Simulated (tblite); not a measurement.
Compound: C₅H₁₄BFN₂.
Numbering: `[CH3:1][NH:2][C@@H:3]([BH2-:4][NH2+:5][CH3:6])/[CH:7]=[CH:8]\[F:9]` (hydrogens: H10, H11, H12 on C1; H13 on N2; H14 on C3; H15, H16 on B4; H17, H18 on N5; H19, H20, H21 on C6; H22 on C7; H23 on C8)
Bond orders are those of one Lewis drawing.

Computed with GFN2-xTB (tblite), gas phase: L-BFGS steps from a force-field or distance-geometry start until the largest atomic force falls under 0.01 eV/Å.

Geometry at step 16:
```
atom  x, y, z in Å
C1     -1.6136    2.3741    0.1746
N2     -1.9041    0.9594    0.0855
C3     -0.8624    0.1743   -0.5978
B4      0.5909    0.4096    0.1699
N5      1.5973   -0.8555   -0.1370
C6      3.0138   -0.4721   -0.2042
C7     -1.3048   -1.2606   -0.6427
C8     -1.4216   -2.1259    0.3503
F9     -1.1229   -1.8461    1.6328
H10    -2.3336    2.8467    0.8396
H11    -0.6286    2.4828    0.6125
H12    -1.6113    2.9277   -0.7822
H13    -2.8042    0.8347   -0.3765
H14    -0.7918    0.4694   -1.6663
H15     0.4737    0.4545    1.3436
H16     1.1623    1.3447   -0.2840
H17     1.3247   -1.3002   -1.0112
H18     1.4405   -1.5145    0.6180
H19     3.6686   -1.3094   -0.4867
H20     3.3481   -0.0755    0.7572
H21     3.0884    0.3351   -0.9361
H22    -1.5478   -1.6776   -1.6127
H23    -1.7662   -3.1487    0.2411
```

Question: Give the atomic forces at this geometry.

Answer: 
| atom | Fx (eV/Å) | Fy (eV/Å) | Fz (eV/Å) |
| --- | --- | --- | --- |
| C1 | 0.090 | 0.022 | 0.043 |
| N2 | 0.077 | 0.097 | -0.092 |
| C3 | -0.055 | -0.106 | -0.015 |
| B4 | 0.024 | 0.070 | -0.057 |
| N5 | 0.268 | -0.127 | -0.006 |
| C6 | -0.055 | 0.013 | -0.043 |
| C7 | 0.078 | -0.187 | -0.001 |
| C8 | -0.030 | 0.063 | 0.049 |
| F9 | 0.010 | -0.034 | 0.043 |
| H10 | -0.148 | -0.026 | -0.005 |
| H11 | 0.047 | 0.051 | 0.083 |
| H12 | -0.066 | -0.205 | -0.033 |
| H13 | 0.057 | -0.067 | -0.018 |
| H14 | 0.044 | 0.212 | 0.047 |
| H15 | 0.014 | 0.001 | 0.089 |
| H16 | 0.007 | 0.163 | -0.081 |
| H17 | -0.062 | 0.078 | 0.040 |
| H18 | -0.038 | -0.077 | 0.003 |
| H19 | -0.224 | 0.178 | 0.034 |
| H20 | -0.178 | -0.085 | -0.098 |
| H21 | 0.167 | -0.172 | 0.044 |
| H22 | -0.057 | 0.070 | -0.067 |
| H23 | 0.032 | 0.066 | 0.041 |

The largest, 0.30 eV/Å, acts on N5 (H19 within 3 % of it); the rms over all components is 0.094 eV/Å. The forces sum to zero within rounding, as they must for an isolated molecule in no field.

Question: Give the force on N5 in Eh/bohr and in nN.

Answer: 0.297 eV/Å ÷ 51.422 = 0.00577 Eh/bohr, and 0.297 eV/Å × 1.602 = 0.48 nN.

Question: How far is this geometry from the end of the optimisation?

Answer: 0.702 eV above it, and 1.343 Å rms away after alignment. The bonds farthest from their final lengths, with half the difference of the two atoms' forces along the bond (positive lengthens):

```csv
bond,now (Å),final (Å),force along bond (eV/Å)
B4–N5,1.645,1.614,+0.15
N5–H18,1.014,1.042,+0.01
C8–F9,1.346,1.365,-0.01
C3–C7,1.502,1.484,+0.02
N5–C6,1.469,1.456,-0.14
C3–B4,1.660,1.672,+0.04
```

The angle farthest from its final value is C3–B4–N5, 109.9° against 99.8°.

Of the 6 listed bonds off by 0.010 Å or more, this force points towards the final length in 3.

The cost below is that of the whole relaxation. Time: 2.0 s. Hardware: Arm Neoverse V1, one thread, shared host with 32 logical CPUs at a one-minute load of 29.
